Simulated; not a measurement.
Species: U4+. Configuration: [Rn] 5f2.

All-electron calculation, scalar-relativistic Kohn-Sham, XLYP, spin-polarised, spherical densities, finite nucleus; open shells are filled with parallel spins first (spin-orbit coupling, left out, can overturn this in heavy ions); Fermi nuclear charge, rms radius 5.8571 fm. Program: a radial shooting solver on a logarithmic mesh with Libxc functionals.

Energy parts (eV):
part                       energy
total                  -760869.83
kinetic                 893596.42
electron-nucleus      -1921423.39
Hartree                 279827.15
exchange-correlation    -12870.01

Orbitals (lengths in bohr, moments of r in powers of bohr; r(max) is where P^2 peaks; r(90%) holds 90 % of the orbital's charge):
| orbital | occ. | eigenvalue (eV) | r(max) | <1/r> | r(90%) |
|---|---|---|---|---|---|
| 1s down | 1 | -115974.2 | 0.008131 | 122.6 | 0.0253 |
| 1s up | 1 | -115974.2 | 0.008131 | 122.6 | 0.0253 |
| 2s up | 1 | -21719.02 | 0.04832 | 28.90 | 0.0896 |
| 2s down | 1 | -21719.02 | 0.04832 | 28.90 | 0.0896 |
| 2p up | 3 | -18065.06 | 0.04127 | 24.15 | 0.0874 |
| 2p down | 3 | -18065.06 | 0.04127 | 24.15 | 0.0874 |
| 3s up | 1 | -5513.164 | 0.1367 | 10.66 | 0.217 |
| 3s down | 1 | -5512.968 | 0.1367 | 10.66 | 0.217 |
| 3p up | 3 | -4498.161 | 0.1395 | 9.320 | 0.228 |
| 3p down | 3 | -4497.956 | 0.1395 | 9.320 | 0.228 |
| 3d up | 5 | -3613.952 | 0.1140 | 8.648 | 0.214 |
| 3d down | 5 | -3613.794 | 0.1140 | 8.648 | 0.214 |
| 4s up | 1 | -1433.476 | 0.3045 | 4.650 | 0.458 |
| 4s down | 1 | -1433.345 | 0.3045 | 4.650 | 0.458 |
| 4p up | 3 | -1101.675 | 0.3253 | 4.093 | 0.498 |
| 4p down | 3 | -1101.566 | 0.3253 | 4.093 | 0.498 |
| 4d up | 5 | -766.6544 | 0.3284 | 3.697 | 0.529 |
| 4d down | 5 | -766.5361 | 0.3285 | 3.697 | 0.529 |
| 4f up | 7 | -411.5928 | 0.2854 | 3.353 | 0.550 |
| 4f down | 7 | -411.4027 | 0.2854 | 3.353 | 0.549 |
| 5s up | 1 | -348.6118 | 0.6332 | 2.096 | 0.941 |
| 5s down | 1 | -347.9440 | 0.6329 | 2.099 | 0.940 |
| 5p up | 3 | -245.9724 | 0.7035 | 1.809 | 1.07 |
| 5p down | 3 | -245.0786 | 0.7029 | 1.812 | 1.07 |
| 5d up | 5 | -137.5246 | 0.7957 | 1.502 | 1.28 |
| 5d down | 5 | -136.3972 | 0.7946 | 1.505 | 1.28 |
| 6s up | 1 | -84.4624 | 1.337 | 0.9156 | 2.03 |
| 6s down | 1 | -83.2978 | 1.338 | 0.9121 | 2.04 |
| 6p up | 3 | -58.3681 | 1.576 | 0.7485 | 2.46 |
| 6p down | 3 | -57.4592 | 1.581 | 0.7432 | 2.48 |
| 5f up | 2 | -40.1164 | 1.040 | 0.9863 | 2.08 |
| 5f down | 0 | -38.9333 | 1.039 | 0.9813 | 2.10 |
| 6d up | 0 | -32.9620 | 2.087 | 0.5367 | 3.42 |
| 6d down | 0 | -32.4729 | 2.104 | 0.5300 | 3.46 |
| 7s up | 0 | -30.9839 | 2.914 | 0.4177 | 4.24 |
| 7s down | 0 | -30.7290 | 2.935 | 0.4151 | 4.26 |

The highest occupied level is 5f up at -40.116 eV. For comparison, the ionisation energy in NIST's Atomic Spectra Database is 46 eV (theoretical). In exact Kohn-Sham theory the highest level is minus the ionisation energy, but local and semilocal functionals leave it too shallow, through self-interaction and a potential that decays too fast; potentials with the right tail come closer.

Time and hardware: the run behind this took 0.36 s of wall time on one thread (processor not recorded).
